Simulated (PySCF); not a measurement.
H5Si2, doublet, geometry from GFN2-xTB.

The PySCF input:
```python
from pyscf import gto, scf, dft

mol = gto.M(
    atom='''
Si   -0.006946    0.011026    1.175022
Si    0.005770    0.036761   -1.095389
H    -1.168779   -0.491957    1.911681
H     1.160872   -0.457016    1.925124
H     0.029161   -1.241944   -1.825373
H    -1.190263    0.743133   -1.570000
H     1.185476    0.778766   -1.556291
''',
    basis='6-311+g(2d,p)',
    charge=0,
    spin=1,
    verbose=4,
)

mf = dft.UKS(mol)
mf.xc = 'b3lyp'
mf = mf.density_fit(auxbasis='def2-universal-jkfit')
mf.kernel()
```

### Question
Predict the HOMO energy from PySCF with DF-B3LYP/6-311+G(2d,p).

### Answer
-5.83 eV

### Question
Estimate the total energy that DF-B3LYP/6-311+G(2d,p) returns for this input.

### Answer
-581.991527 Ha

### Question
Predict the <S^2> from DF-B3LYP/6-311+G(2d,p).

### Answer
0.753

### Question
What is the computed dipole moment (DF-B3LYP/6-311+G(2d,p))?

### Answer
0.08 D

These values belong to the state on which the SCF converged, which isn't shown to be the lowest.
